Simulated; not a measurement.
Results of a calculation; reference values are marked as such.
Polarisability of the einsteinium ion Es+, [Rn] 5f11 7s1, at imaginary frequency. Code: a radial shooting solver on a logarithmic mesh with Libxc functionals. Model: scalar-relativistic Kohn-Sham, LDA (Slater exchange, Perdew-Wang correlation), spin-polarised, spherical densities, finite nucleus; open shells are filled with parallel spins first (spin-orbit coupling, left out, can overturn this in heavy ions); Fermi nuclear charge, rms radius 5.85 fm (estimated from 0.836 A^(1/3) + 0.57 fm). Response by self-consistent Sternheimer equations with the Hartree and adiabatic LDA kernel, the relativistic mass of each level held fixed and spin-orbit coupling left out.

w (hartree)  alpha1(iw) (bohr^3)
0.00266                    47.06
0.0143                     46.81
0.0360                     45.49
0.0697                     41.76
0.118                      34.93
0.186                      26.43
0.280                      18.75
0.413                      13.15
0.605                      9.348
0.892                      6.632
1.35                       4.480
2.12                       2.726
3.59                       1.400
6.94                      0.5380
17.5                      0.1199

Static values: alpha1 = 47.07 bohr^3 (6.975 angstrom^3; uncoupled 78.89). C6 = 411.5, triple-dipole C9 = 12690 atomic units. One-pole (London) frequency 4 C6 / (3 alpha1^2) = 0.248 hartree, against 0.371 for minus the highest occupied eigenvalue.

Cost: the calculation behind this took 2.6 s of wall time on one thread (processor not recorded).
